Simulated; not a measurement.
`[SiH3]B1CN1` + `C[SiH](F)F` → `CB1CN1` + `F[SiH](F)[SiH3]` at 400 K and 1 bar (redistribution).

Computed with an electronic-structure code on PBE0-D4/def2-TZVP structures; ΔE is electronic, products minus reactants. CCSD(T)/CBS adds triple-zeta CCSD(T) − MP2 to the extrapolated MP2 energy (def2 sets, frozen cores).

```json
{"species": "`[SiH3]B1CN1`", "CCSD(T)/CBS energy (Eh)": "-410.19867", "H − E (kJ/mol)": "214.3", "S (J/(mol·K))": "351.0"}
{"species": "`C[SiH](F)F`", "CCSD(T)/CBS energy (Eh)": "-529.27654", "H − E (kJ/mol)": "160.8", "S (J/(mol·K))": "332.8"}
{"species": "`CB1CN1`", "CCSD(T)/CBS energy (Eh)": "-159.19868", "H − E (kJ/mol)": "241.9", "S (J/(mol·K))": "326.1"}
{"species": "`F[SiH](F)[SiH3]`", "CCSD(T)/CBS energy (Eh)": "-780.26920", "H − E (kJ/mol)": "133.4", "S (J/(mol·K))": "362.8"}
```

H − E and S are ideal-gas, rigid-rotor, harmonic terms from PBE0-D4/def2-TZVP. 1 Eh = 2625.50 kJ/mol, R = 8.31446 J/(mol·K).

Q: By hand: ΔE, ΔH, ΔS and ΔG.

A: ΔE = (-159.19868) + (-780.26920) − (-410.19867) − (-529.27654) = 0.00733 Eh = 19.2 kJ/mol. Δ(H − E) = 241.9 + 133.4 − 214.3 − 160.8 = 0.2, so ΔH = 19.4 kJ/mol. ΔS = 326.1 + 362.8 − 351.0 − 332.8 = 5.1 J/(mol·K). ΔG = 19.4 − 400 × (5.1)/1000 = 17.4 kJ/mol.

Q: By hand: the equilibrium constant, and the temperature at which ΔG would vanish if ΔH and ΔS stayed fixed.

A: log₁₀ K = −ΔG/(RT ln 10) = -2.3. ΔG = 0 at ΔH/ΔS = 3804 K, far beyond where these terms or the molecules hold.

The number of gas molecules stays the same, so ΔS is small and ΔH decides. A doubt of 5 kJ/mol in ΔE shifts log₁₀ K by 0.7 here. These are equilibria of isolated gas molecules and say nothing of rates. Largest T1 diagnostic: 0.014 (customary marks: 0.02 for closed shells, 0.045 for open ones).

Wall-clock times of runs on species here (8 to 10 atoms): PBE0-D4/def2-TZVP relaxation (4 runs), 21 to 25 s each; PBE0-D4/def2-TZVP vibrational analysis (4 runs), 1.9 to 2.4 min each. They ran on 2 threads of AMD EPYC 7R13 or Arm Neoverse V1 (where recorded). Some hosts were shared, so the times are rough. The program was a development build.
